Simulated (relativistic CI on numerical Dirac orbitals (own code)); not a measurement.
Calculated at this level of theory: Dirac-Coulomb-Breit CI, KLI orbitals optimised for each configuration, QED by a radiative potential, unscaled Slater integrals (own radial code, finite nucleus).

Configurations in the expansion (outside the closed core 1s2): 2s²2p⁶, 2s²2p⁵3s, 2s²2p⁵3p, 2s²2p⁵3d, 2s2p⁶3s, 2s2p⁶3p, 2s2p⁶3d, 2s²2p⁵4s, 2s²2p⁵4p, 2s²2p⁵4d, 2s²2p⁵4f, 2s²2p⁴3s², 2s²2p⁴3s3p, 2s²2p⁵5s, 2s²2p⁴3s3d, 2s²2p⁵5p, 2s²2p⁴3p², 2s²2p⁵5d, 2s²2p⁵5f, 2s²2p⁵5g, 2s²2p⁴3p3d, 2s2p⁶4s, 2s2p⁵3s², 2s²2p⁴3d², 2s2p⁶4p, 2s2p⁶4d, 2s2p⁶4f, 2s2p⁵3s3p, 2s2p⁵3s3d, 2s2p⁵3p², 2s2p⁵3p3d, 2s2p⁶5s, 2s2p⁶5p, 2s2p⁶5d, 2s2p⁶5f, 2s2p⁶5g. Levels of other configurations are missing.

At this charge energies of transitions that change n are usually good to better than 1 %, and those within a shell (Δn = 0) to a few per cent.

Outline of the computed level scheme of Bk LXXXVIII. Lowest level of each configuration: 2s²2p⁶ ¹S0 at 0.0 eV; 2s²2p⁵3s ³P°2 at 14208.6 eV; 2s²2p⁵3p ³D2 at 14444.1 eV; 2s²2p⁵3d ³P°0 at 16099.9 eV; 2s2p⁶3s ³S1 at 20063.6 eV; 2s2p⁶3p ³P°1 at 20300.7 eV; 2s²2p⁵4s ³P°2 at 20733.4 eV; 2s²2p⁵4p ³D2 at 20828.9 eV; 2s²2p⁵4d ³P°0 at 21501.5 eV.

Some strong electric-dipole decays among the lowest 45 levels: 2s²2p⁵3d ¹P°1 → 2s²2p⁶ ¹S0 (8.7e+15 s⁻¹); 2s²2p⁵3d ³D°1 → 2s²2p⁶ ¹S0 (5.4e+15 s⁻¹); 2s2p⁶3p ³P°1 → 2s²2p⁶ ¹S0 (1.7e+15 s⁻¹); 2s²2p⁵3s ¹P°1 → 2s²2p⁶ ¹S0 (6.3e+14 s⁻¹); 2s²2p⁵3d ³P°1 → 2s²2p⁶ ¹S0 (5.7e+14 s⁻¹); 2s²2p⁵4d ³F°4 → 2s²2p⁵3p ³D3 (4.2e+14 s⁻¹); 2s2p⁶3p ³P°0 → 2s²2p⁵3p ³P1 (3.5e+14 s⁻¹); 2s2p⁶3s ¹S0 → 2s²2p⁵3s ¹P°1 (3.3e+14 s⁻¹).

LS names give the leading component of a level, which can be under half, so a name can repeat, a term be missing and a line seem to break the LS rules.

Run time: the run behind this needed 2.6 s (wall time) on one thread (processor not recorded).
